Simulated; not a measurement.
Ag(CO)(SH) (CHAgOS). Total charge 0; singlet. Geometry B3LYP-D4/def2-TZVP.

| atom | x (Å) | y (Å) | z (Å) |
| --- | --- | --- | --- |
| Ag1 | -0.255 | 0.018 | 0.045 |
| C2 | 0.397 | 1.786 | -0.725 |
| O3 | 0.772 | 2.756 | -1.151 |
| S4 | -1.054 | -1.970 | 0.924 |
| H5 | 0.140 | -2.590 | 0.906 |

In the def2 sets Ag takes a core potential; there is no spin–orbit coupling. LC-ωPBE has ω = 0.4 bohr⁻¹.

Problem. Estimate the orbital energies around the gap (eV) with B97M-V/def2-TZVP, PBE0-D4/def2-SVP, PBE0-D4/def2-TZVP, r2SCAN0-D4/def2-TZVP, LC-ωPBE/def2-TZVP.

Solution. 
```json
{"orbital": "HOMO−13", "B97M-V/def2-TZVP": "-32.75", "PBE0-D4/def2-SVP": "-33.77", "PBE0-D4/def2-TZVP": "-34.03", "r2SCAN0-D4/def2-TZVP": "-35.03", "LC-ωPBE/def2-TZVP": "-36.92"}
{"orbital": "HOMO−12", "B97M-V/def2-TZVP": "-17.77", "PBE0-D4/def2-SVP": "-18.78", "PBE0-D4/def2-TZVP": "-18.87", "r2SCAN0-D4/def2-TZVP": "-19.31", "LC-ωPBE/def2-TZVP": "-22.10"}
{"orbital": "HOMO−11", "B97M-V/def2-TZVP": "-16.44", "PBE0-D4/def2-SVP": "-17.58", "PBE0-D4/def2-TZVP": "-17.78", "r2SCAN0-D4/def2-TZVP": "-18.28", "LC-ωPBE/def2-TZVP": "-20.94"}
{"orbital": "HOMO−10", "B97M-V/def2-TZVP": "-13.44", "PBE0-D4/def2-SVP": "-15.00", "PBE0-D4/def2-TZVP": "-14.95", "r2SCAN0-D4/def2-TZVP": "-15.25", "LC-ωPBE/def2-TZVP": "-18.27"}
{"orbital": "HOMO−9", "B97M-V/def2-TZVP": "-13.43", "PBE0-D4/def2-SVP": "-15.00", "PBE0-D4/def2-TZVP": "-14.95", "r2SCAN0-D4/def2-TZVP": "-15.25", "LC-ωPBE/def2-TZVP": "-18.27"}
{"orbital": "HOMO−8", "B97M-V/def2-TZVP": "-13.36", "PBE0-D4/def2-SVP": "-14.79", "PBE0-D4/def2-TZVP": "-14.78", "r2SCAN0-D4/def2-TZVP": "-15.13", "LC-ωPBE/def2-TZVP": "-17.99"}
{"orbital": "HOMO−7", "B97M-V/def2-TZVP": "-10.01", "PBE0-D4/def2-SVP": "-11.19", "PBE0-D4/def2-TZVP": "-11.23", "r2SCAN0-D4/def2-TZVP": "-11.47", "LC-ωPBE/def2-TZVP": "-14.00"}
{"orbital": "HOMO−6", "B97M-V/def2-TZVP": "-9.42", "PBE0-D4/def2-SVP": "-10.84", "PBE0-D4/def2-TZVP": "-10.86", "r2SCAN0-D4/def2-TZVP": "-11.09", "LC-ωPBE/def2-TZVP": "-13.62"}
{"orbital": "HOMO−5", "B97M-V/def2-TZVP": "-9.02", "PBE0-D4/def2-SVP": "-10.42", "PBE0-D4/def2-TZVP": "-10.46", "r2SCAN0-D4/def2-TZVP": "-10.71", "LC-ωPBE/def2-TZVP": "-13.23"}
{"orbital": "HOMO−4", "B97M-V/def2-TZVP": "-8.94", "PBE0-D4/def2-SVP": "-10.41", "PBE0-D4/def2-TZVP": "-10.45", "r2SCAN0-D4/def2-TZVP": "-10.71", "LC-ωPBE/def2-TZVP": "-13.23"}
{"orbital": "HOMO−3", "B97M-V/def2-TZVP": "-8.93", "PBE0-D4/def2-SVP": "-10.18", "PBE0-D4/def2-TZVP": "-10.22", "r2SCAN0-D4/def2-TZVP": "-10.45", "LC-ωPBE/def2-TZVP": "-12.93"}
{"orbital": "HOMO−2", "B97M-V/def2-TZVP": "-8.33", "PBE0-D4/def2-SVP": "-9.34", "PBE0-D4/def2-TZVP": "-9.41", "r2SCAN0-D4/def2-TZVP": "-9.62", "LC-ωPBE/def2-TZVP": "-12.03"}
{"orbital": "HOMO−1", "B97M-V/def2-TZVP": "-6.43", "PBE0-D4/def2-SVP": "-7.14", "PBE0-D4/def2-TZVP": "-7.25", "r2SCAN0-D4/def2-TZVP": "-7.38", "LC-ωPBE/def2-TZVP": "-9.70"}
{"orbital": "HOMO", "B97M-V/def2-TZVP": "-5.50", "PBE0-D4/def2-SVP": "-6.10", "PBE0-D4/def2-TZVP": "-6.25", "r2SCAN0-D4/def2-TZVP": "-6.39", "LC-ωPBE/def2-TZVP": "-8.75"}
{"orbital": "LUMO", "B97M-V/def2-TZVP": "-3.18", "PBE0-D4/def2-SVP": "-2.45", "PBE0-D4/def2-TZVP": "-2.49", "r2SCAN0-D4/def2-TZVP": "-2.40", "LC-ωPBE/def2-TZVP": "-0.25"}
{"orbital": "LUMO+1", "B97M-V/def2-TZVP": "-3.07", "PBE0-D4/def2-SVP": "-2.35", "PBE0-D4/def2-TZVP": "-2.40", "r2SCAN0-D4/def2-TZVP": "-2.32", "LC-ωPBE/def2-TZVP": "-0.16"}
{"orbital": "LUMO+2", "B97M-V/def2-TZVP": "-0.74", "PBE0-D4/def2-SVP": "0.11", "PBE0-D4/def2-TZVP": "-0.04", "r2SCAN0-D4/def2-TZVP": "0.15", "LC-ωPBE/def2-TZVP": "1.78"}
{"orbital": "LUMO+3", "B97M-V/def2-TZVP": "0.01", "PBE0-D4/def2-SVP": "0.69", "PBE0-D4/def2-TZVP": "0.64", "r2SCAN0-D4/def2-TZVP": "0.88", "LC-ωPBE/def2-TZVP": "2.37"}
{"orbital": "LUMO+4", "B97M-V/def2-TZVP": "0.21", "PBE0-D4/def2-SVP": "0.91", "PBE0-D4/def2-TZVP": "0.85", "r2SCAN0-D4/def2-TZVP": "1.10", "LC-ωPBE/def2-TZVP": "2.54"}
{"orbital": "LUMO+5", "B97M-V/def2-TZVP": "0.66", "PBE0-D4/def2-SVP": "1.35", "PBE0-D4/def2-TZVP": "1.08", "r2SCAN0-D4/def2-TZVP": "1.52", "LC-ωPBE/def2-TZVP": "2.81"}
```

Wall time of the runs with 5 atoms in the input: PBE0-D4/def2-SVP single point, 0.8 s; LC-wPBE/def2-TZVP single point, 2 s; PBE0-D4/def2-TZVP single point, 2.3 s; r2SCAN0-D4/def2-TZVP single point, 2.9 s; B97M-V/def2-TZVP single point, 3.5 s. They ran on 4 threads of Arm Neoverse V2. Launch command: `dft run in.yaml --threads 4 --pin off --events-out ev --progress --plain --max-ram 3916MiB`. The times give a sense of scale, and aren't a controlled comparison. The hosts were shared, and the program was a development build.
